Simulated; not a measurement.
Ga(F)2(OH)(NH3) (F2GaH4NO), SMILES N.[F][Ga]([F])[OH] (of its parts, which are bonded in the computed structure), neutral, multiplicity 1.

The structure is a stationary point at PBE0-D3(BJ)/def2-SVP. The structure was generated by enumeration; whether it is a known compound was not checked. One conformer was computed; it need not be the lowest.

Two levels are set side by side: PBE/def2-SVPD and PBE0/def2-SVPD. Energy differences of separate SCF runs at the same geometry; the states with an electron removed or added have multiplicity 2 and 2. Differences are taken from unrounded values.

```
quantity                            PBE0
---------------------------------  -----
vertical ionisation energy (eV)    11.33
vertical singlet–triplet gap (eV)   6.49
```

Problem. What does PBE give, and how far is it from PBE0? (The exact figures need the calculation; the answer reports its results.)

Solution. 
| quantity | PBE | PBE minus PBE0 |
|---|---|---|
| vertical ionisation energy (eV) | 10.83 | -0.50 |
| vertical singlet–triplet gap (eV) | 6.05 | -0.44 |
